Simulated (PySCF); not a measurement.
hydrogen atom (H), doublet.

Input for PySCF:
```python
from pyscf import gto, scf, dft, solvent

mol = gto.Mole()
mol.atom = '''
    H     0.000000    0.000000    0.000000
'''
mol.basis = 'cc-pvdz'
mol.charge = 0
mol.spin = 1
mol.verbose = 4
mol.build()

mf = dft.UKS(mol)
mf.xc = 'pbe'
mf = mf.PCM()
mf.with_solvent.method = 'IEF-PCM'
mf.with_solvent.eps = 7.4257
mf.with_solvent.r_probe = 0.5
mf.kernel()
mf.analyze()
```

What does this run give for the HOMO energy, total energy, number of basis functions, <S^2>, dipole moment?


The HOMO energy is -7.45 eV and the total energy comes out as -0.4986 Eh. The number of basis functions is 5, the <S^2> is 0.750 and the dipole moment is 0.00 D.
